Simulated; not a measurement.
Species: Po34+. Configuration: [Ar] 3d10 4s2 4p5.5 4d10 4f4 5p0.5 (fractional occupations, a model configuration).

Method: scalar-relativistic Kohn-Sham, SOGGA, spin-polarised, spherical densities, finite nucleus; open shells are filled with parallel spins first (spin-orbit coupling, left out, can overturn this in heavy ions); Fermi nuclear charge, rms radius 5.5628 fm; computed with a radial shooting solver on a logarithmic mesh with Libxc functionals.

Energy parts (eV):
total: -586274.39
kinetic: 669075.07
electron-nucleus: -1401226.53
Hartree: 155241.42
exchange-correlation: -9364.35

Orbitals (lengths in bohr, moments of r in powers of bohr; r(max) is where P^2 peaks):
| orbital | occ. | eigenvalue (eV) | r(max) |
|---|---|---|---|
| 1s up | 1 | -94472.99 | 0.009484 |
| 1s down | 1 | -94472.28 | 0.009484 |
| 2s up | 1 | -18111.80 | 0.05527 |
| 2s down | 1 | -18111.14 | 0.05527 |
| 2p up | 3 | -15647.80 | 0.04623 |
| 2p down | 3 | -15646.99 | 0.04623 |
| 3s up | 1 | -5366.586 | 0.1557 |
| 3s down | 1 | -5360.321 | 0.1557 |
| 3p up | 3 | -4663.437 | 0.1563 |
| 3p down | 3 | -4656.964 | 0.1562 |
| 3d up | 5 | -3970.373 | 0.1273 |
| 3d down | 5 | -3965.276 | 0.1272 |
| 4s up | 1 | -2130.125 | 0.3411 |
| 4s down | 1 | -2120.519 | 0.3412 |
| 4p up | 3 | -1884.714 | 0.3572 |
| 4p down | 2.5 | -1875.549 | 0.3574 |
| 4d up | 5 | -1616.500 | 0.3557 |
| 4d down | 5 | -1607.393 | 0.3559 |
| 4f up | 4 | -1340.613 | 0.3016 |
| 4f down | 0 | -1330.481 | 0.3020 |
| 5p up | 0.5 | -1011.141 | 0.6867 |
| 5p down | 0 | -1005.496 | 0.6883 |

The highest occupied level is 5p up at -1011.1 eV. The configuration is held as typed, so some empty levels lie below it. The electron density at the nucleus is 3.48e+06 e/bohr^3 (large components only).

Timing: the run behind this took 0.18 s of wall time on one thread (processor not recorded).
